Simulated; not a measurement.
Rn XXVIII, configuration [Kr] 4d10 4f13.

All-electron calculation, Dirac Kohn-Sham, LB94 model potential, spin-unpolarised, spherical densities, finite nucleus; open shells fill j = l - 1/2 first; Fermi nuclear charge, rms radius 5.6915 fm. Program: a radial shooting solver on a logarithmic mesh with Libxc functionals.

Energy parts (eV):
kinetic: 753236.27
electron-nucleus: -1570358.31
Hartree: 194161.38
(The LB94 potential has no energy functional, so no total or exchange-correlation energy is given.)

Orbitals (lengths in bohr, moments of r in powers of bohr; <r^-3> diverges for s and p1/2; r(90%) holds 90 % of the orbital's charge):
| orbital | occ. | eigenvalue (eV) | <r^4> | r(90%) | <r^2> | <r^-3> | small-component weight |
|---|---|---|---|---|---|---|---|
| 1s1/2 | 2 | -99465.15 | 2.771e-07 | 0.0276 | 0.0003146 | - | 1.09e-01 |
| 2s1/2 | 2 | -18757.47 | 0.00003875 | 0.0982 | 0.004679 | - | 2.54e-02 |
| 2p1/2 | 2 | -18103.72 | 0.00002249 | 0.0855 | 0.003259 | - | 2.56e-02 |
| 2p3/2 | 4 | -15330.22 | 0.00003852 | 0.0980 | 0.004431 | 27890 | 2.22e-02 |
| 3s1/2 | 2 | -5181.635 | 0.001379 | 0.239 | 0.03019 | - | 8.64e-03 |
| 3p1/2 | 2 | -4879.668 | 0.001180 | 0.230 | 0.02725 | - | 8.61e-03 |
| 3p3/2 | 4 | -4250.939 | 0.001744 | 0.254 | 0.03341 | 6737 | 7.62e-03 |
| 3d3/2 | 4 | -3753.767 | 0.001122 | 0.228 | 0.02527 | 1194 | 7.52e-03 |
| 3d5/2 | 6 | -3621.576 | 0.001259 | 0.235 | 0.02693 | 951.8 | 7.26e-03 |
| 4s1/2 | 2 | -1791.220 | 0.02831 | 0.505 | 0.1408 | - | 3.09e-03 |
| 4p1/2 | 2 | -1657.153 | 0.02901 | 0.510 | 0.1409 | - | 3.01e-03 |
| 4p3/2 | 4 | -1495.617 | 0.04109 | 0.556 | 0.1685 | 1745 | 2.62e-03 |
| 4d3/2 | 4 | -1276.002 | 0.04329 | 0.566 | 0.1686 | 289.8 | 2.45e-03 |
| 4d5/2 | 6 | -1245.143 | 0.04761 | 0.580 | 0.1772 | 225.8 | 2.36e-03 |
| 4f5/2 | 6 | -958.7720 | 0.04876 | 0.587 | 0.1686 | 55.20 | 2.06e-03 |
| 4f7/2 | 7 | -950.8093 | 0.05086 | 0.594 | 0.1725 | 52.20 | 2.03e-03 |
| 5s1/2 | 0 | -868.0344 | 0.3596 | 0.948 | 0.5158 | - | 1.23e-03 |
| 5p1/2 | 0 | -811.7158 | 0.3988 | 0.974 | 0.5410 | - | 1.18e-03 |
| 5p3/2 | 0 | -759.9552 | 0.5147 | 1.04 | 0.6159 | 579.1 | 1.09e-03 |

The highest occupied level is 4f7/2 at -950.81 eV. For comparison, the ionisation energy in NIST's Atomic Spectra Database is 920 eV (theoretical). In exact Kohn-Sham theory the highest level is minus the ionisation energy, but local and semilocal functionals leave it too shallow, through self-interaction and a potential that decays too fast; potentials with the right tail come closer. The electron density at the nucleus is 3.756e+06 e/bohr^3.

Beside tabulated values, note that spin-unpolarised runs miss the spin-polarisation part of the exchange energy of open shells.

Cost: the calculation behind this needed 0.17 s on one thread (processor not recorded).
